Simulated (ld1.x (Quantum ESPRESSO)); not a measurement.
**How hard is this Ag (Z = 47) TM potential?**

```json
{"Element": "silver (Ag)", "Generator": "ld1.x (Quantum ESPRESSO) 7.5", "Type": "norm-conserving Troullier–Martins (Kleinman–Bylander form)", "Functional": "PBE", "Relativity": "scalar-relativistic", "Frozen core": "[Ar] 3d10", "Valence charge": "19", "Reference configuration": "4s2 4p6 4d10 5s1 5p0", "Partial waves": "4p (bound): rc 1.10 bohr; 4d (bound): rc 1.60 bohr; 4s (bound): rc 1.25 bohr", "Local potential": "the s channel", "Core correction": "a·sin(br)/r model core, default radius (core density twice the valence density)"}
```

Occupied shells without a wave of their own: 5s. They enter only through the test configuration that unscreens the potential, and ld1.x also counts them in the model core charge.

The pseudo-atom Hamiltonian at the reference potential is diagonalised in spherical Bessel functions j_l(qr) that vanish at 20 bohr, with q² up to the cutoff. All-electron valence levels (Ry): 4p -4.3046, 5p -0.0541, 4d -0.5471, 4s -6.9861, 5s -0.3237.

How do the lowest levels (Ry) of each channel move with the cutoff, and are there ghosts?

```tsv
cutoff (Ry)	p #1	p #2	p #3	d #1	s #1	s #2	f #1	Σ f·Δε (mRy)
8	-2.3992	-0.0138	0.0750	0.0572	-6.4009	-0.2812	0.1106	18724.3
12	-3.3270	-0.0292	0.0657	0.0506	-6.5476	-0.3259	0.1106	12752.8
21	-4.1136	-0.0491	0.0573	-0.1719	-6.6215	-0.3355	0.1106	5651.3
30	-4.2082	-0.0546	0.0554	-0.3709	-6.7952	-0.3412	0.1106	2739.5
45	-4.2287	-0.0550	0.0553	-0.5194	-6.9542	-0.3547	0.1106	800.2
55	-4.2578	-0.0555	0.0552	-0.5422	-6.9647	-0.3577	0.1106	373.6
70	-4.2907	-0.0565	0.0549	-0.5468	-6.9677	-0.3581	0.1106	123.8
100	-4.3018	-0.0572	0.0546	-0.5470	-6.9832	-0.3587	0.1106	24.5
120	-4.3023	-0.0572	0.0546	-0.5470	-6.9853	-0.3590	0.1106	16.1
180	-4.3045	-0.0573	0.0546	-0.5471	-6.9860	-0.3591	0.1106	0.9
230	-4.3046	-0.0573	0.0546	-0.5471	-6.9861	-0.3591	0.1106	0.4
400	-4.3046	-0.0573	0.0546	-0.5471	-6.9861	-0.3591	0.1106	0.0
```

Result: no extra level below or beside the all-electron valence levels (p, d, s, f tested); 10 mRy is reached at 140 Ry and 1 mRy at 180 Ry.

The potential misses its own reference levels by up to 0.5 eV. ld1.x takes every shell without a wave as core, so the model core holds the 5s electrons as well and exchange and correlation see them twice. This cancels in the reference configuration, but the file is broken for other ones, and its errors say nothing about a proper core correction. Its largest configuration-test error is -1646 meV.

Cost: the run behind this took 2.8 s of wall time on one thread (processor not recorded).
